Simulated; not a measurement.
Exchange energies: the exact (Fock) value of the Kohn-Sham orbitals and density-functional approximations, in hartree. Species: Rb9+ [Ar] 3d10; Rh4+ [Kr] 4d5; Rb [Kr] 5s1. Method: non-relativistic Kohn-Sham, PBE, spin-polarised, spherical densities, point nucleus; computed with a radial shooting solver on a logarithmic mesh with Libxc functionals. Every spin shell is full or empty, so the densities are truly spherical. Functionals are evaluated on that one density, not self-consistently.

| functional | Rb9+ | Rh4+ | Rb |
|---|---|---|---|
| exact | -93.8036 | -132.618 | -97.8067 |
| LDA | -88.412 | -125.78 | -92.452 |
| PBEsol | -91.304 | -129.42 | -95.358 |
| revPBE | -93.498 | -132.19 | -97.576 |
| PW91 | -93.682 | -132.54 | -97.825 |
| OPTX | -94.632 | -134.05 | -98.685 |
| AM05 | -88.912 | -126.30 | -92.873 |
| G96 | -94.033 | -133.01 | -98.125 |
| EV93 | -93.794 | -132.30 | -97.757 |
| TPSS | -93.608 | -132.25 | -97.686 |
| revTPSS | -92.961 | -131.39 | -97.005 |
| MS2 | -93.281 | -131.86 | -97.374 |
| TASK | -91.654 | -129.58 | -95.439 |
| MVS | -93.804 | -132.67 | -97.850 |

Time and hardware: 3 timed runs behind this took 0.22 to 0.3 s of wall time each, on one thread (processor not recorded).
